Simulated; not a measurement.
Two structures of C$_{2}$H$_{8}$InN, singlet, reached by relaxing down either side of one saddle point (PBE0-D4/def2-TZVP). Energies are electronic, without zero-point energy. Basis: def2-TZVPP and def2-QZVPP; cores frozen in the correlated methods. Filled d shells of the heavier atoms are correlated. Core potentials replace the inner electrons of the atoms past krypton. The def2 sets are not built for correlating such inner shells, so the correlated values are less sure here. Extrapolation: Hartree–Fock as exp(−7.88 √X), correlation as X^−2.97. First:

```
atom    x (Å)    y (Å)    z (Å)
 In1  -0.0552  -0.0270  -0.0391
  C2   1.0952  -1.5090   1.0085
  N3  -1.5640  -0.7749  -1.1557
  H4  -1.7796  -1.7542  -1.2420
  C5   0.1214   2.1135  -0.1033
  H6   1.0861  -1.3110   2.0817
  H7   2.1334  -1.4909   0.6722
  H8   0.6853  -2.5034   0.8299
  H9  -2.1924  -0.2194  -1.7121
 H10   0.0646   2.5324   0.9028
 H11   1.0823   2.4018  -0.5335
 H12  -0.6773   2.5419  -0.7094
```

Second:

In1  (-1.024, 0.648, -0.838)
C2  (0.808, -1.648, 0.756)
N3  (-1.945, -0.905, -1.412)
H4  (-0.049, -1.919, 0.136)
C5  (0.242, 2.109, 0.011)
H6  (0.500, -0.977, 1.561)
H7  (1.579, -1.169, 0.151)
H8  (1.224, -2.552, 1.199)
H9  (-2.722, -0.680, -2.036)
H10  (0.160, 2.081, 1.098)
H11  (1.275, 1.914, -0.280)
H12  (-0.049, 3.097, -0.345)
(Å)

(1) Which bonds change from the first to the second?

(2) Give the saddle point's structure and its height above each. (To be estimated.)

T1 diagnostic: at most 0.023. The restricted Hartree–Fock reference is unstable towards an unrestricted one at one or more of these structures.

Results:

(1) C₂H₈InN ([CH3][In]([CH3])[NH2]) → CH₄InN ([CH3][In][NH]) + CH₄; bonds formed: C2–H4; bonds broken: In1–C2, N3–H4.

(2) Computed: 3.017 eV above the first and 1.312 eV above the second (CCSD(T) at an estimated basis limit (MP2 extrapolated from triple and quadruple zeta, plus CCSD(T) − MP2 in triple zeta)).
In1  (-0.580, 0.445, -0.489)
C2  (0.577, -1.509, 0.580)
N3  (-1.505, -1.162, -1.059)
H4  (-0.531, -1.621, -0.263)
C5  (0.313, 2.292, 0.034)
H6  (0.495, -1.121, 1.602)
H7  (1.574, -1.272, 0.192)
H8  (0.554, -2.601, 0.681)
H9  (-2.313, -1.273, -1.663)
H10  (0.261, 2.422, 1.115)
H11  (1.358, 2.285, -0.277)
H12  (-0.205, 3.116, -0.455)
(Å)

Labels in which every atom is bracketed show which atoms are joined, not bond orders.

For scale, one of the runs: CCSD(T)/def2-TZVPP, 255 basis functions, launched by `dft run in.yaml --threads 8 --pin off --events-out ev --progress --plain --max-ram 19148MiB`. Time: 110 s of wall clock on 8 CPU threads of an Arm Neoverse V2; the host was shared. Peak host memory: 6.3 GiB.
